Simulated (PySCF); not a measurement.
## Electron correlation in Ra⁵²⁺ (radium, charge +52)

[Kr], closed-shell 1S. Calculation: PySCF 2.14, in an even-tempered Gaussian basis (17 s from 7.2 bohr⁻², ratio 2.5; 11 p from 9.3 bohr⁻², ratio 2.5; 8 d from 17 bohr⁻², ratio 2.5; 4 f from 48 bohr⁻², ratio 2.7; 4 g from 72 bohr⁻², ratio 2.7); the non-relativistic Hamiltonian (point nucleus). Frozen: [Ne]; 26 electrons correlated; the 31 highest virtual orbitals of each spin left out.

MP2 pair energies summed by pair of shells (mhartree):

```
 pair   energy  share (%)
3d-3d  -400.57       30.8
4p-4p  -279.24       21.4
3p-3d  -186.95       14.4
3d-4p  -186.53       14.3
3p-3p   -49.55        3.8
3p-4p   -48.24        3.7
3s-3d   -39.86        3.1
3d-4s   -28.97        2.2
3s-3p   -22.89        1.8
4s-4p   -15.73        1.2
3p-4s   -13.84        1.1
4s-4s   -11.85        0.9
3s-4p   -10.70        0.8
3s-3s    -4.16        0.3
3s-4s    -3.21        0.2
```

Total MP2 correlation energy: -1302.3 mhartree.

At this charge a non-relativistic calculation is a model, useful for the Z dependence of the correlation energy.
